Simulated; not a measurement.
The numbers below are computed, except where a source is named.
All-electron atom: the thallium ion Tl2+ in [Xe] 4f14 5d10 6s1. Code: a radial shooting solver on a logarithmic mesh with Libxc functionals. Model: scalar-relativistic Kohn-Sham, LB94 model potential, spin-polarised, spherical densities, finite nucleus; open shells are filled with parallel spins first (spin-orbit coupling, left out, can overturn this in heavy ions); Fermi nuclear charge, rms radius 5.4759 fm.

Radial electron density D(r) = 4 pi r^2 rho(r):

```
   r/bohr * D(r) (the largest magnitude, 153, reaches the edge; | marks zero)
 0.001537 |       *
  0.00179 |        *
 0.002083 |          *
 0.002425 |             *
 0.002823 |                *
 0.003287 |                   *
 0.003827 |                      *
 0.004455 |                          *
 0.005186 |                             *
 0.006037 |                                 *
 0.006973 |                                   *
 0.008117 |                                      *
  0.00945 |                                       *
    0.011 |                                        *
  0.01281 |                                       *
  0.01491 |                                      *
  0.01736 |                                    *
  0.02021 |                                   *
  0.02352 |                                   *
  0.02738 |                                      *
  0.03188 |                                          *
  0.03711 |                                                *
  0.04321 |                                                    *
   0.0503 |                                                      *
  0.05856 |                                                    *
  0.06817 |                                                *
  0.07936 |                                           *
  0.09239 |                                          *
   0.1076 |                                             *
   0.1252 |                                                 *
   0.1458 |                                                  *
   0.1697 |                                             *
   0.1975 |                                    *
     0.23 |                             *
   0.2677 |                            *
   0.3117 |                               *
   0.3628 |                                 *
   0.4224 |                              *
   0.4918 |                       *
   0.5725 |               *
   0.6665 |           *
   0.7759 |        *
    0.896 |       *
    1.043 |      *
    1.214 |     *
    1.414 |   *
    1.646 |  *
    1.916 |*
     2.23 |*
    2.597 *
    3.023 *
    3.519 *
    4.097 *
    4.769 *
    5.552 *
    6.464 *
```

D(r) has 4 maxima, at r = 0.0107, 0.0503, 0.140, 0.360 bohr, and minima at 0.0210, 0.0902, 0.255 bohr, inside which lie 1.89, 11.05, 30.06 electrons.

The run behind this took 16 s on one thread (processor not recorded).
